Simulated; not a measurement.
The numbers below are computed, except where a source is named.
Q: Valence configurations of Db (all share [Rn]). Code: a radial shooting solver on a logarithmic mesh with Libxc functionals. Model: scalar-relativistic Kohn-Sham, r2SCAN, spin-unpolarised, spherical densities, finite nucleus; meta-GGA in the generalised Kohn-Sham scheme; Fermi nuclear charge, rms radius 5.96 fm (estimated from 0.836 A^(1/3) + 0.57 fm). Order these by energy: 5f13.5 6d3 7s2 7p0.5; 5f14 6d3 7s1.5 7p0.5; 5f14 6d3 7s2; 5f14 6d2 7s2 7p1; 5f14 6d3.5 7s1.5; 5f14 6d1 7s2 7p2; 5f14 6d4 7s1; 5f13 6d3 7s2 7p1; 5f13.5 6d3.5 7s2; 5f13 6d4 7s2.

A: From the lowest, in eV above it: 5f14 6d3 7s2 0.000; 5f14 6d3.5 7s1.5 1.830; 5f14 6d2 7s2 7p1 2.431; 5f14 6d3 7s1.5 7p0.5 2.786; 5f14 6d4 7s1 3.660; 5f14 6d1 7s2 7p2 6.030; 5f13.5 6d3.5 7s2 11.156; 5f13.5 6d3 7s2 7p0.5 12.486; 5f13 6d4 7s2 23.399; 5f13 6d3 7s2 7p1 26.882. NIST lists [Rn] 5f14 6d3 7s2 as the ground configuration; this level of theory agrees among the configurations tried. The energies are those of spherical spin-averaged densities, not of single terms.

Cost: 10 timed runs behind this took 0.16 to 0.18 s of wall time each (median 0.17 s), on one thread (processor not recorded).
